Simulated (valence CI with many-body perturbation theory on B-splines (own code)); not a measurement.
**Energy levels of U X**

Calculated by valence CI with perturbative core correlation (CI+MBPT): five valence electrons over a frozen Dirac-Fock core [Xe] 4f14 5d10, radial functions for each j: 7 s, 7 p, 7 d, 7 f, 4 g, 2 h, with the one-electron correlation potential Σ1 (screened to all orders), the two-electron term Σ2, the three-electron term Σ3, Breit, model QED; selected single and double excitations, second order for the rest, scaled by the run's own slope (own B-spline code, finite nucleus).

No measured levels were compared; by estimate levels hold to about 250 cm⁻¹ or 0.2 % of their energy and the worst to 1 %, as in measured heavy ions of charge 2 to 7; those with d or f electrons hold less well. Among the levels kept, up to 1800 cm⁻¹ of a level comes from second order outside the variational space, and about a tenth of that is noise between levels of different J, which matters for small intervals.

Levels 91 to 135 of 233, with energies above the lowest level, (6s^2 6p1/2^2 6p3/2) J=3/2. "Leading %" is the weight of the configuration and term that name the level; weights of strongly mixed levels are sums over their largest components and can fall short, so below about 35 % the name and the second component can differ from the true leading terms, or belong to a minority configuration. In the jj column 3d3/2^4 stands for four electrons in 3d with j = 3/2.

```csv
No.,Configuration,Term,J,E (eV),Leading %,Leading jj,g
91,5f2 6s2 6p,2I°,11/2,41.612,48,5f5/2 5f7/2 6s^2 6p3/2 (36 %),1.052
92,6s2 6p2 6d,4D,1/2,41.616,67,6s^2 6p1/2 6p3/2 6d3/2 (86 %),0.246
93,6s2 6p2 6d,2G,7/2,41.683,17,5f5/2 6s 6p1/2^2 6p3/2 (56 %),0.964
94,5f2 6s2 6p,2G°,7/2,41.884,34,5f5/2 5f7/2 6s^2 6p3/2 (77 %),1.036
95,5f2 6s2 6p,4D°,5/2,41.897,33,5f5/2 5f7/2 6s^2 6p3/2 (85 %),1.176
96,5f2 6s2 6p,4G°,11/2,41.957,58,5f7/2^2 6s^2 6p3/2 (56 %),1.191
97,5f2 6s2 6p,2G°,9/2,42.001,40,5f7/2^2 6s^2 6p3/2 (83 %),1.199
98,5f 6s 6p3,4F,3/2,42.015,30,5f7/2 6s 6p1/2^2 6p3/2 (51 %),0.816
99,5f2 6s2 6p,2G°,9/2,42.287,68,5f5/2 5f7/2 6s^2 6p3/2 (70 %),1.076
100,5f2 6s2 6p,2I°,13/2,42.378,60,5f7/2^2 6s^2 6p3/2 (74 %),1.117
101,5f 6s 6p3,2D,5/2,42.395,22,5f5/2 6s 6p1/2^2 6p3/2 (47 %),0.973
102,5f2 6s2 6p,2S°,1/2,42.398,44,5f5/2 5f7/2 6s^2 6p3/2 (84 %),1.980
103,5f2 6s2 6p,2F°,5/2,42.491,57,5f7/2^2 6s^2 6p3/2 (40 %),0.959
104,5f2 6s2 6p,4S°,3/2,42.603,40,5f5/2 5f7/2 6s^2 6p3/2 (59 %),1.683
105,6s2 6p2 6d,2G,7/2,42.630,19,6s^2 6p1/2 6p3/2 6d3/2 (48 %),1.006
106,6s 6p4,4P,3/2,42.676,29,6s^2 6p1/2 6p3/2 6d5/2 (46 %),1.388
107,5f2 6s2 6p,2I°,13/2,42.743,64,5f5/2 5f7/2 6s^2 6p3/2 (93 %),1.035
108,5f2 6s2 6p,2H°,11/2,42.846,65,5f7/2^2 6s^2 6p3/2 (55 %),1.060
109,5f2 6s2 6p,2G°,7/2,42.993,46,5f5/2 5f7/2 6s^2 6p3/2 (51 %),1.001
110,5f2 6s2 6p,4D°,7/2,43.100,55,5f5/2 5f7/2 6s^2 6p3/2 (65 %),1.260
111,6s2 6p2 6d,4D,7/2,43.147,45,6s^2 6p1/2 6p3/2 6d5/2 (94 %),1.308
112,5f2 6s2 6p,2F°,5/2,43.147,56,5f7/2^2 6s^2 6p3/2 (39 %),0.980
113,5f 6s 6p3,2D,3/2,43.178,37,5f5/2 6s 6p1/2^2 6p3/2 (47 %),0.823
114,5f 6s 6p3,2G,7/2,43.237,24,5f7/2 6s 6p1/2^2 6p3/2 (80 %),1.091
115,5f2 6s2 6p,2D°,3/2,43.452,39,5f7/2^2 6s^2 6p3/2 (44 %),1.160
116,5f 6s 6p3,2G,9/2,43.584,21,5f7/2 6s 6p1/2^2 6p3/2 (77 %),1.116
117,5f2 6s2 6p,2P°,1/2,43.614,72,5f7/2^2 6s^2 6p3/2 (74 %),0.906
118,6s2 6p2 6d,2F,5/2,43.634,27,6s^2 6p1/2 6p3/2 6d5/2 (69 %),1.159
119,5f2 6s2 6p,4P°,5/2,43.680,53,5f5/2 5f7/2 6s^2 6p3/2 (85 %),1.417
120,5f2 6s2 6p,2H°,11/2,43.807,50,5f5/2 5f7/2 6s^2 6p3/2 (54 %),1.022
121,5f2 6s2 6p,2K°,15/2,44.049,95,5f5/2 5f7/2 6s^2 6p3/2 (74 %),1.068
122,5f 6s 6p3,4P,5/2,44.071,14,5f7/2 6s 6p1/2^2 6p3/2 (47 %),1.263
123,5f2 6s2 6p,2F°,7/2,44.115,49,5f7/2^2 6s^2 6p3/2 (56 %),1.093
124,5f2 6s2 6p,2D°,5/2,44.145,52,5f5/2 5f7/2 6s^2 6p3/2 (52 %),1.108
125,5f2 6s2 6p,2F°,7/2,44.189,53,5f7/2^2 6s^2 6p3/2 (87 %),1.196
126,6s2 6p2 7s,4P,1/2,44.195,30,6s^2 6p1/2^2 7s (61 %),1.712
127,5f2 6s2 6p,2G°,9/2,44.269,68,5f7/2^2 6s^2 6p3/2 (53 %),1.108
128,6s2 6p2 6d,2G,9/2,44.310,48,6s^2 6p1/2 6p3/2 6d5/2 (83 %),1.192
129,6s2 6p2 6d,4P,5/2,44.425,11,6s^2 6p1/2 6p3/2 6d3/2 (35 %),1.249
130,6s2 6p2 6d,2D,3/2,44.533,28,6s^2 6p1/2 6p3/2 6d3/2 (77 %),1.205
131,5f2 6s2 6p,2D°,3/2,44.544,49,5f5/2^2 6s^2 6p3/2 (40 %),1.018
132,6s2 6p2 6d,4P,1/2,45.040,24,6s^2 6p1/2 6p3/2 6d3/2 (53 %),1.839
133,5f2 6s2 6p,2D°,5/2,45.223,60,5f7/2^2 6s^2 6p3/2 (66 %),1.274
134,5f2 6s2 6p,2H°,9/2,45.297,86,5f5/2 5f7/2 6s^2 6p3/2 (58 %),0.928
135,5f2 6s2 6p,2P°,1/2,45.578,76,5f5/2 5f7/2 6s^2 6p3/2 (73 %),0.664
```

Where two levels of one J and parity lie close, their mixing, g and order are uncertain.

The calculation behind this took 28 min on one thread of Intel Xeon at 2.3 GHz. The host was shared with other jobs.
